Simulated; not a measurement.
## Nudged elastic band run: Al₁₆NO

Input:

```yaml
crystal:
  lattice:
    - [8.1, 0.0, 0.0]
    - [0.0, 5.727565, 0.0]
    - [0.0, 0.0, 15.295674]
  atoms:
    - { symbol: Al, position: [0.25, 0.25, 0.065378] }
    - { symbol: Al, position: [0.75, 0.25, 0.065378] }
    - { symbol: Al, position: [0.25, 0.75, 0.065378] }
    - { symbol: Al, position: [0.75, 0.75, 0.065378] }
    - { symbol: Al, position: [-0.00077576, 0.00121733, 0.14735159] }
    - { symbol: Al, position: [0.49749477, 0.00134229, 0.15454296] }
    - { symbol: Al, position: [-0.00077464, 0.498778, 0.14736604] }
    - { symbol: Al, position: [0.49748857, 0.49862531, 0.15450906] }
    - { symbol: Al, position: [0.23959075, 0.25001549, 0.25114641] }
    - { symbol: Al, position: [0.75546855, 0.24998203, 0.24180048] }
    - { symbol: Al, position: [0.25165183, 0.75001, 0.24194991] }
    - { symbol: Al, position: [0.74850487, 0.74997808, 0.24727454] }
    - { symbol: Al, position: [-0.00151081, -0.02237671, 0.33460177] }
    - { symbol: Al, position: [0.50565862, -0.01618971, 0.34064684] }
    - { symbol: Al, position: [-0.00149749, 0.52236316, 0.33463136] }
    - { symbol: Al, position: [0.50560128, 0.51605134, 0.34057485] }
    - { symbol: "N", position: [0.11080011, 0.24997559, 0.35541865] }
    - { symbol: O, position: [0.51316466, 0.24999082, 0.39639786] }
basis:
  ecutwfc: 420.0
kpoints:
  mp_grid: { grid: [2, 3, 1] }
hamiltonian:
  xc: pbe
scf:
  occupations: { method: gaussian, width: 0.05 }
  lower_state_search: "off"
neb:
  images: 7
  f_tol: 0.03
  initial_path: idpp
  max_iterations: 22
  constraints: [{ sites: [0, 1, 2, 3] }]
  final_atoms:
    - { symbol: Al, position: [0.25, 0.25, 0.065378] }
    - { symbol: Al, position: [0.75, 0.25, 0.065378] }
    - { symbol: Al, position: [0.25, 0.75, 0.065378] }
    - { symbol: Al, position: [0.75, 0.75, 0.065378] }
    - { symbol: Al, position: [-0.00077464, -0.00122201, 0.14736604] }
    - { symbol: Al, position: [0.49748857, -0.0013747, 0.15450906] }
    - { symbol: Al, position: [-0.00077576, 0.50121732, 0.14735159] }
    - { symbol: Al, position: [0.49749477, 0.50134228, 0.15454296] }
    - { symbol: Al, position: [0.25165183, 0.25000999, 0.24194991] }
    - { symbol: Al, position: [0.74850487, 0.24997807, 0.24727454] }
    - { symbol: Al, position: [0.23959075, 0.75001548, 0.25114641] }
    - { symbol: Al, position: [0.75546855, 0.74998202, 0.24180048] }
    - { symbol: Al, position: [-0.00149749, 0.02236315, 0.33463136] }
    - { symbol: Al, position: [0.50560128, 0.01605133, 0.34057485] }
    - { symbol: Al, position: [-0.00151081, 0.47762328, 0.33460177] }
    - { symbol: Al, position: [0.50565862, 0.48381028, 0.34064684] }
    - { symbol: "N", position: [0.11080011, 0.74997558, 0.35541865] }
    - { symbol: O, position: [0.51316466, 0.74999081, 0.39639786] }
  order_check: false
```

Launched with:

```bash
$ dft run input.yaml --threads 1 --pin off --max-ram 3072MiB --backend cpu --events-out ev --progress --plain --runs-dir out
```

Output, in part (warnings, iteration lines):

```
NEB end point (image 0): max|allowed force component| = 6.303e-3 eV/Å (the criterion of neb.relax_end_points is 1.000e-2)
NEB end point (image 8): max|allowed force component| = 6.346e-3 eV/Å (the criterion of neb.relax_end_points is 1.000e-2)
NEB iter   1: max|band force component| = 2.979e0 eV/Å  barrier→ = 5.8246 eV  barrier← = 5.8246 eV  Δτ_max = 0.2000 Å  (77 SCF iters)
NEB iter   2: max|band force component| = 2.869e0 eV/Å  barrier→ = 4.7377 eV  barrier← = 4.7377 eV  Δτ_max = 0.2000 Å  (63 SCF iters)
NEB iter   3: max|band force component| = 1.998e0 eV/Å  barrier→ = 3.6901 eV  barrier← = 3.6901 eV  Δτ_max = 0.2000 Å  (72 SCF iters)
NEB iter   4: max|band force component| = 2.611e0 eV/Å  barrier→ = 3.1880 eV  barrier← = 3.1880 eV  Δτ_max = 0.1019 Å  (71 SCF iters)
NEB iter   5: max|band force component| = 1.566e0 eV/Å  barrier→ = 2.7182 eV  barrier← = 2.7182 eV  Δτ_max = 0.2000 Å  (63 SCF iters)
NEB iter   6: max|band force component| = 1.697e0 eV/Å  barrier→ = 2.1273 eV  barrier← = 2.1273 eV  Δτ_max = 0.1035 Å  (66 SCF iters)
NEB iter   7: max|band force component| = 1.554e0 eV/Å  barrier→ = 1.9694 eV  barrier← = 1.9694 eV  Δτ_max = 0.2000 Å  (61 SCF iters)
NEB iter   8: max|band force component| = 1.501e0 eV/Å  barrier→ = 1.7235 eV  barrier← = 1.7235 eV  Δτ_max = 0.2000 Å  (69 SCF iters)
NEB iter   9: max|band force component| = 1.622e0 eV/Å  barrier→ = 1.5827 eV  barrier← = 1.5827 eV  Δτ_max = 0.2000 Å  (66 SCF iters)
NEB iter  10: max|band force component| = 2.295e0 eV/Å  barrier→ = 1.4509 eV  barrier← = 1.4509 eV  Δτ_max = 0.1046 Å  (62 SCF iters)
NEB iter  11: max|band force component| = 1.157e0 eV/Å  barrier→ = 1.3561 eV  barrier← = 1.3561 eV  Δτ_max = 0.1027 Å  (58 SCF iters)
NEB iter  12: max|band force component| = 9.666e-1 eV/Å  barrier→ = 1.1705 eV  barrier← = 1.1705 eV  Δτ_max = 0.2000 Å  (55 SCF iters)
NEB iter  13: max|band force component| = 1.074e0 eV/Å  barrier→ = 0.8639 eV  barrier← = 0.8639 eV  Δτ_max = 0.1019 Å  (60 SCF iters)
NEB iter  14: max|band force component| = 7.494e-1 eV/Å  barrier→ = 0.7030 eV  barrier← = 0.7030 eV  Δτ_max = 0.2000 Å  (52 SCF iters)
NEB iter  15: max|band force component| = 1.103e0 eV/Å  barrier→ = 0.4554 eV  barrier← = 0.4554 eV  Δτ_max = 0.2000 Å  (51 SCF iters)
NEB iter  16: max|band force component| = 4.584e-1 eV/Å  barrier→ = 0.2955 eV  barrier← = 0.2955 eV  CI = image 4  Δτ_max = 0.2000 Å  (51 SCF iters)
NEB iter  17: max|band force component| = 2.741e-1 eV/Å  barrier→ = 0.1636 eV  barrier← = 0.1636 eV  CI = image 4  Δτ_max = 0.2000 Å  (49 SCF iters)
NEB iter  18: max|band force component| = 2.425e0 eV/Å  barrier→ = 0.3462 eV  barrier← = 0.3462 eV  CI = image 4  Δτ_max = 0.1010 Å  (52 SCF iters)
NEB iter  19: max|band force component| = 1.883e0 eV/Å  barrier→ = 0.2759 eV  barrier← = 0.2759 eV  CI = image 4  Δτ_max = 0.2000 Å  (50 SCF iters)
NEB iter  20: max|band force component| = 1.809e0 eV/Å  barrier→ = 0.3490 eV  barrier← = 0.3490 eV  CI = image 4  Δτ_max = 0.1999 Å  (59 SCF iters)
NEB iter  21: max|band force component| = 1.894e0 eV/Å  barrier→ = 0.6383 eV  barrier← = 0.6383 eV  CI = image 4  Δτ_max = 0.2000 Å  (56 SCF iters)
NEB iter  22: max|band force component| = 2.146e0 eV/Å  barrier→ = 0.9713 eV  barrier← = 0.9713 eV  CI = image 4  Δτ_max = 0.1495 Å  (59 SCF iters)
Error: NEB band did not converge after 22 iterations: max|band force component| = 2.15e0 eV/Å (threshold 3.0e-2); raise `neb.max_iterations` in a new run, which can start from the last band evaluated (`neb.initial_path`, with `crystal.atoms` and `neb.final_atoms` set to its first and last images), …
```

It did not converge within its limit. The band didn't meet its force threshold, so its energies are provisional: the largest band force was still 2.15 eV/Å, and over the last iterations the top moved between 0.35 and 0.97 eV. Neighbouring images lie up to 2.0 Å apart, so the band is torn or far too coarse. Inner images lie below an end point, which means an intermediate or an end that isn't the lowest structure nearby. Limits of this set-up: coarse k mesh, thin slab, slab without dipole correction.

Final band (atoms are numbered from 1 in the order of the input):

```tsv
image	path coordinate (Å)	energy (eV)	Al9–N17 (Å)	Al11–N17 (Å)
0	0.00	0.00	1.91	3.54
1	1.33	-0.05	1.92	3.29
2	2.67	-0.51	1.91	2.03
3	4.02	-0.40	1.92	1.96
4	5.36	0.97	1.89	1.99
5	7.35	-0.46	1.96	1.92
6	9.34	-0.34	1.95	1.91
7	11.33	-0.36	3.37	1.96
8	13.36	0.00	3.54	1.91
```

The run took 32 min on 1 thread of Arm Neoverse V1, with other jobs on the host, peak memory 1.2 GiB.
